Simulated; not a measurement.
Species: Hs+. Configuration: [Rn] 5f14 6d5 7s1 7p1 (not the ground configuration). All-electron calculation, scalar-relativistic Kohn-Sham, r2SCAN, spin-polarised, spherical densities, finite nucleus; open shells are filled with parallel spins first (spin-orbit coupling, left out, can overturn this in heavy ions); meta-GGA in the generalised Kohn-Sham scheme; Fermi nuclear charge, rms radius 5.97 fm (estimated from 0.836 A^(1/3) + 0.57 fm). Program: a radial shooting solver on a logarithmic mesh with Libxc functionals.

Unscreened Slater integrals over Kohn-Sham orbitals (eV). They are taken over the spin-up orbitals.

\begin{tabular}{lr}
integral & value \\ \hline
F0(7p,7p) & 6.9632 \\
F2(7p,7p) & 3.7965 \\
F0(7p,6d) & 8.3656 \\
F2(7p,6d) & 3.1246 \\
G1(7p,6d) & 1.6951 \\
G3(7p,6d) & 1.3171 \\
F0(7p,7s) & 7.9098 \\
G1(7p,7s) & 4.1088 \\
F0(7p,5f) & 9.0984 \\
F2(7p,5f) & 1.3253 \\
G2(7p,5f) & 0.32789 \\
G4(7p,5f) & 0.29510 \\
F0(6d,6d) & 12.851 \\
F2(6d,6d) & 6.8148 \\
F4(6d,6d) & 4.5418 \\
F0(6d,7s) & 10.781 \\
G2(6d,7s) & 3.9402 \\
F0(6d,5f) & 16.144 \\
F2(6d,5f) & 4.7092 \\
F4(6d,5f) & 2.3352 \\
G1(6d,5f) & 1.7691 \\
G3(6d,5f) & 1.5206 \\
G5(6d,5f) & 1.2054 \\
F0(7s,7s) & 9.6907 \\
F0(7s,5f) & 12.358 \\
G3(7s,5f) & 0.59619 \\
F0(5f,5f) & 30.632 \\
F2(5f,5f) & 15.498 \\
F4(5f,5f) & 10.275 \\
F6(5f,5f) & 7.6119 \\
\end{tabular}

Derived for the open shells (J is the average intra-shell exchange parameter used in DFT+U). 6d: Racah B = F2/49 - 5 F4/441 = 0.08758 eV, C = 35 F4/441 = 0.3605 eV, C/B = 4.12, F4/F2 = 0.666, J = (F2 + F4)/14 = 0.8112 eV. 7p: J = F2/5 = 0.7593 eV.

Time and hardware: the calculation behind this needed 0.34 s on one thread (processor not recorded).
